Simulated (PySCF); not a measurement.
The complex [Ti(NCH)3]2+ (charge +2) contains Ti(II), shell d2. The structure is a model geometry with rigid ligands and bond lengths from ionic radii, not a minimum; coordination trigonal planar, point group D3h, metal–donor distances 2.10 Å.

Method (PySCF 2.14, density fitting): CASSCF(2,5) with orbitals averaged over all microstates of the shell, strongly contracted NEVPT2 on the averaged canonical orbitals; basis x2c-TZVPall on the metal, x2c-SVPall elsewhere; spin-free X2C; gas phase; spin-orbit coupling by state interaction with the mean-field operator over all roots.

CASSCF energies above the lowest CASSCF root:

```json
{"state": "3A2'", "CASSCF / cm⁻¹": "0"}
{"state": "3E''", "CASSCF / cm⁻¹": "2058"}
{"state": "3A1''", "CASSCF / cm⁻¹": "5775"}
{"state": "3A2''", "CASSCF / cm⁻¹": "5925"}
{"state": "3E'", "CASSCF / cm⁻¹": "6315"}
{"state": "1E'", "CASSCF / cm⁻¹": "10311"}
{"state": "1E''", "CASSCF / cm⁻¹": "13301"}
{"state": "3E''", "CASSCF / cm⁻¹": "14131"}
{"state": "1A1'", "CASSCF / cm⁻¹": "14176"}
{"state": "1E''", "CASSCF / cm⁻¹": "16814"}
{"state": "1A1'", "CASSCF / cm⁻¹": "16822"}
{"state": "1E'", "CASSCF / cm⁻¹": "18376"}
{"state": "1A1''", "CASSCF / cm⁻¹": "20456"}
{"state": "1A2''", "CASSCF / cm⁻¹": "21124"}
{"state": "3A2'", "CASSCF / cm⁻¹": "22518"}
{"state": "1E'", "CASSCF / cm⁻¹": "27846"}
{"state": "1A1'", "CASSCF / cm⁻¹": "43667"}
```

**Question.** How does dynamic correlation (SC-NEVPT2) move these states?

**Answer.** 
| state | NEVPT2 / cm⁻¹ | shift / cm⁻¹ |
| --- | --- | --- |
| 3A2' | 0 | 0 |
| 3E'' | 1740 | -317 |
| 3A1'' | 5511 | -264 |
| 3A2'' | 5657 | -269 |
| 3E' | 5744 | -570 |
| 1E' | 8519 | -1792 |
| 1E'' | 10940 | -2360 |
| 3E'' | 11745 | -2386 |
| 1A1' | 11769 | -2407 |
| 1E'' | 14672 | -2142 |
| 1A1' | 14049 | -2773 |
| 1E' | 16124 | -2252 |
| 1A1'' | 18169 | -2287 |
| 1A2'' | 18833 | -2292 |
| 3A2' | 19786 | -2731 |
| 1E' | 25212 | -2633 |
| 1A1' | 35689 | -7978 |

In the ligand-field fit B goes from 747 to 620 cm⁻¹, C goes from 3009 to 2524 cm⁻¹.

The geometry is a model, and the complex may not exist in this form.

The PySCF run behind this (10 atoms in its input) needed 8.2 s of wall time on one thread of Arm Neoverse V1, with a peak memory of 0.33 GiB. The host was shared with other jobs, which can slow a run.
